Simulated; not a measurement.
Ga, 31 electrons, occupied as [Ar] 3d10 4s2 4p1 (the NIST ground configuration).

Method: scalar-relativistic Kohn-Sham, XLYP, spin-polarised, spherical densities, finite nucleus; open shells are filled with parallel spins first; Fermi nuclear charge, rms radius 3.9973 fm; computed with a radial shooting solver on a logarithmic mesh with Libxc functionals.

Energy parts (hartree):
part                       energy
total                 -1944.61802
kinetic                1977.76772
electron-nucleus      -4685.49947
Hartree                 839.27903
exchange-correlation    -76.16530

Orbitals (lengths in bohr, moments of r in powers of bohr; <r^-3> diverges for s and p1/2):
\begin{tabular}{lrrrrr}
orbital & occ. & eigenvalue (hartree) & <r^4> & <r^-3> & <r^2> \\ \hline
1s up & 1 & -376.0966 & 0.00002598 & - & 0.003178 \\
1s down & 1 & -376.0959 & 0.00002598 & - & 0.003178 \\
2s up & 1 & -46.40178 & 0.005435 & - & 0.05597 \\
2s down & 1 & -46.40170 & 0.005434 & - & 0.05597 \\
2p up & 3 & -40.40056 & 0.004004 & 891.5 & 0.04457 \\
2p down & 3 & -40.40011 & 0.004004 & 891.4 & 0.04457 \\
3s up & 1 & -5.43196 & 0.3918 & - & 0.4908 \\
3s down & 1 & -5.43135 & 0.3915 & - & 0.4907 \\
3p up & 3 & -3.62429 & 0.5228 & 118.0 & 0.5445 \\
3p down & 3 & -3.62352 & 0.5218 & 118.0 & 0.5442 \\
3d up & 5 & -0.69901 & 2.071 & 11.67 & 0.8695 \\
3d down & 5 & -0.69691 & 2.009 & 11.71 & 0.8607 \\
4s up & 1 & -0.33518 & 70.55 & - & 6.368 \\
4s down & 1 & -0.31606 & 72.44 & - & 6.397 \\
4p up & 1 & -0.10011 & 396.3 & 3.854 & 14.01 \\
4p down & 0 & -0.08319 & 473.5 & 3.643 & 15.23 \\
\end{tabular}

The highest occupied level is 4p up at -2.724 eV. Spin moment in Bohr magnetons: 1. The density falls to 0.001 e/bohr^3 at r = 4.41 bohr. Summed over all electrons, <r^2> = 40.06 bohr^2, which gives a Langevin (diamagnetic) susceptibility term of -31.7 x 10^-6 cm^3/mol. For comparison, the ionisation energy in NIST's Atomic Spectra Database is 5.999 eV (measured). In exact Kohn-Sham theory the highest level is minus the ionisation energy, but local and semilocal functionals leave it too shallow, through self-interaction and a potential that decays too fast; potentials with the right tail come closer. The electron density at the nucleus is 2.858e+04 e/bohr^3 (large components only). The spin density at the nucleus is -0.2200 e/bohr^3 (1s -0.0314, 2s 0.0210, 3s 0.0012, 4s -0.2108).

The calculation behind this took 0.35 s (wall time) on one thread (processor not recorded).
